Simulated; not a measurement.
The gradient vanishes at this geometry of MoH6 (point group D2d).

```xyz
7

Mo     0.0000     0.0000     0.0000
H      0.0000     1.0258     1.3393
H      0.0000     1.0258    -1.3393
H      1.3393    -1.0258     0.0000
H      0.0000     1.7358     0.0000
H     -1.3393    -1.0258     0.0000
H      0.0000    -1.7358     0.0000
```
Charge 0, spin multiplicity 1.

Q: Is this stationary point a minimum or a saddle point for Hartree-Fock/def2-TZVP with def2 ECPs, restricted? Give the evidence from the Hessian.

A: Saddle of order 2, 591i, 591i cm⁻¹. Harmonic wavenumbers (cm⁻¹): 591i, 591i, 224, 224, 310, 404 (the lowest ones). The lowest imaginary mode moves mainly H7, H4, H6, H5. Stepping along the imaginary modes and relaxing lowers the energy by 31.2 kcal/mol: it rearranges (formed H3–H5, H4–H7), and the centre is six-coordinate with largest angles of 165° and 163°, with a short H···H contact of 0.79 Å; two equivalent H2 units (H3–H5 and H4–H7, 0.79 Å) sit side-on at Mo1, and the point group is then C2 (first-order saddle, 323i cm⁻¹). Further pushes lead 0.90 kcal/mol lower still, to a minimum (no further bonds formed or broken, centre six-coordinate with largest angles of 166° and 163°, with a short H···H contact of 0.78 Å (bonds: 2 H–H, 6 H–Mo); two H2 units sit side-on at Mo; C1).
